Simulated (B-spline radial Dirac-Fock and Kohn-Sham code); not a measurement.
Method: Dirac-Fock ΔSCF + Breit + QED. Computed with a B-spline atomic structure program. The model has no electron correlation.

**Question.** An atom or ion in its tabulated ground configuration has these computed binding energies (the last is its least bound level). Which is it?

```
level  binding energy (eV)
   2s              16526.9
2p3/2              13551.9
   3s               4138.9
3p1/2               3834.0
4p1/2                943.7
   5s                292.7
   5d                143.9
```

**Answer.** Bi⁸⁺: Z = 83 with 75 electrons, [Xe] 4f14 5d7.

**Question.** An atom or ion in its tabulated ground configuration has these computed binding energies (the last is its least bound level). Which is it?

```
level  binding energy (eV)
    K              55585.6
   L1              12126.2
   L3              10944.4
   M1               4800.0
 M2,3               4525.3
```

**Answer.** Tb⁵⁰⁺: Z = 65 with 15 electrons, [Ne] 3s2 3p3. The hydrogen-like estimate √(E/Ry) = 63.9 for the K level lies 1.1 below Z (screening lowers it, relativity raises it); the outermost level, at 4525.3 eV, points to the charge.

**Question.** Identify the element and charge state from the binding energies below (tabulated ground configuration; the least bound level is included).

```csv
level,binding energy (eV)
L1,22707.6
M5,3941.2
N1,1778.6
N2,1608.3
N3,1361.7
N6,685.6
O5,355.7
```

**Answer.** Np¹⁵⁺: Z = 93 with 78 electrons, [Xe] 4f14 5d10.

**Question.** Identify the element and charge state from the binding energies below (tabulated ground configuration; the least bound level is included).

```tsv
level	binding energy (eV)
1s	106542.0
2p1/2	21113.0
3p1/2	7023.5
3p3/2	6301.1
3d3/2	5784.3
4p3/2	3019.0
4d	2775.2
```

**Answer.** Ra⁵⁰⁺: Z = 88 with 38 electrons, [Kr] 4d2. The hydrogen-like estimate √(E/Ry) = 88.5 for the K level lies 0.5 above Z (screening lowers it, relativity raises it); the outermost level, at 2775.2 eV, points to the charge.
